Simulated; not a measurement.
Input (MP2/def2-TZVP):

Input:
```yaml
crystal:
  periodic: [false, false, false]
  atoms:
    - {symbol: Si, position_ang: [-0.01469801, -0.50408292, -0.01115471]}
    - {symbol: O, position_ang: [-0.14847962, 1.01906834, 0.01640263]}
    - {symbol: H, position_ang: [1.39360918, -1.09538579, 0.02494486]}
basis:
  gaussian:
    orbitals: def2-TZVP
magnetization: {spin_polarized: true, initial_magnetization: 1}
correlation: {method: mp2, electrons: outside_noble_gas}
relax: {f_tol: 0.003, max_steps: 100}
```

Output:

```
WARN dft: RAYON_NUM_THREADS=1 ignored (pool sized by the plan → 1); use --threads N
Functional definition: HF
these checks for a lower state are left out or cut short: cluster_reference
integrals: 0.02 GiB planned
511 factors; integrals over basis functions are off by at most 3.1e-4 eV
mean field: 0.13 GiB planned
mean field evaluation 1: about -9910.1320 eV, gradient 3.4e1 eV
mean field evaluation 2: about -9910.1329 eV, gradient 3.4e1 eV
mean field evaluation 4: about -9914.9336 eV, gradient 2.7e0 eV
mean field evaluation 8: about -9915.0400 eV, gradient 4.4e-3 eV
mean field evaluation 16: about -9912.9684 eV, gradient 6.0e-4 eV
mean field evaluation 32: about -9915.0197 eV, gradient 1.1e0 eV
mean field evaluation 64: about -9912.9681 eV, gradient 1.5e-1 eV
mean field evaluation 96: about -9915.0381 eV, gradient 2.5e-1 eV
mean field -9915.03995937 eV, -364.3709978515 hartree, gradient 7.0e-6 eV, S^2 0.774397; 11 other end points of the search recorded, 0 dependent functions left out
6 core orbitals not correlated
reference -9915.03995937 eV, -364.3709978515 hartree; 6, 5 occupied and 62, 63 virtual orbitals, 511 factors
densities: 0.12 GiB planned
second order -9.11222767 eV of doubles, -0.00000000 eV of singles
the calculation of the forces begins
relax step   1: F+E_penalty+E_count = -9924.15218704 eV  Δ(F+E_penalty+E_count) = +0.000e0 eV  max|allowed force component| = 4.870e-1 eV/Å  Δτ_max = 0.0000 Å  (418 SCF iters, accepted)
these checks for a lower state are left out or cut short: starts, cluster_reference, orbital_swaps, neighbouring_geometries, increment
integrals: 0.02 GiB planned
511 factors; integrals over basis functions are off by at most 3.1e-4 eV
mean field: 0.13 GiB planned
mean field -9915.04564274 eV, -364.3712067112 hartree, gradient 1.6e-6 eV, S^2 0.771454; 0 other end points of the search recorded, 0 dependent functions left out
6 core orbitals not correlated
reference -9915.04564274 eV, -364.3712067112 hartree; 6, 5 occupied and 62, 63 virtual orbitals, 511 factors
densities: 0.12 GiB planned
second order -9.11913550 eV of doubles, -0.00000000 eV of singles
the calculation of the forces begins
relax step   2: F+E_penalty+E_count = -9924.16477824 eV  Δ(F+E_penalty+E_count) = -1.259e-2 eV  max|allowed force component| = 1.456e-1 eV/Å  Δτ_max = 0.0269 Å  (50 SCF iters, accepted)
these checks for a lower state are left out or cut short: starts, cluster_reference, orbital_swaps, neighbouring_geometries, increment
integrals: 0.02 GiB planned
511 factors; integrals over basis functions are off by at most 3.1e-4 eV
mean field: 0.13 GiB planned
mean field -9915.03985388 eV, -364.3709939749 hartree, gradient 2.9e-6 eV, S^2 0.770807; 0 other end points of the search recorded, 0 dependent functions left out
6 core orbitals not correlated
reference -9915.03985388 eV, -364.3709939749 hartree; 6, 5 occupied and 62, 63 virtual orbitals, 511 factors
densities: 0.12 GiB planned
second order -9.12591711 eV of doubles, -0.00000000 eV of singles
the calculation of the forces begins
relax step   3: F+E_penalty+E_count = -9924.16577099 eV  Δ(F+E_penalty+E_count) = -9.928e-4 eV  max|allowed force component| = 2.464e-3 eV/Å  Δτ_max = 0.0084 Å  (45 SCF iters, accepted)
these checks for a lower state are left out or cut short: cluster_reference
integrals: 0.02 GiB planned
511 factors; integrals over basis functions are off by at most 3.1e-4 eV
mean field: 0.13 GiB planned
mean field evaluation 128: about -9915.0372 eV, gradient 2.6e-1 eV
mean field evaluation 160: about -9913.0685 eV, gradient 1.5e0 eV
mean field evaluation 192: about -9914.0046 eV, gradient 6.9e0 eV
mean field evaluation 224: about -9909.4708 eV, gradient 3.8e1 eV
mean field -9915.03985388 eV, -364.3709939749 hartree, gradient 2.9e-6 eV, S^2 0.770807; 12 other end points of the search recorded, 0 dependent functions left out
6 core orbitals not correlated
reference -9915.03985388 eV, -364.3709939749 hartree; 6, 5 occupied and 62, 63 virtual orbitals, 511 factors
densities: 0.12 GiB planned
second order -9.12591711 eV of doubles, -0.00000000 eV of singles
the calculation of the forces begins
Total energy: -9924.16577099 eV, -364.7063652427 hartree
Atom 0 at     0.017396    -0.489825    -0.009746 Å, force     0.000509     0.000127     0.000020 eV/Å
Atom 1 at    -0.177471     1.032594     0.015688 Å, force    -0.001930     0.002337    -0.000017 eV/Å
Atom 2 at     1.390506    -1.123170     0.024251 Å, force     0.001421    -0.002464    -0.000003 eV/Å
Dipole moment:     0.128834    -0.674364    -0.009799 e Å
Checks for a lower state left out: cluster_reference
```
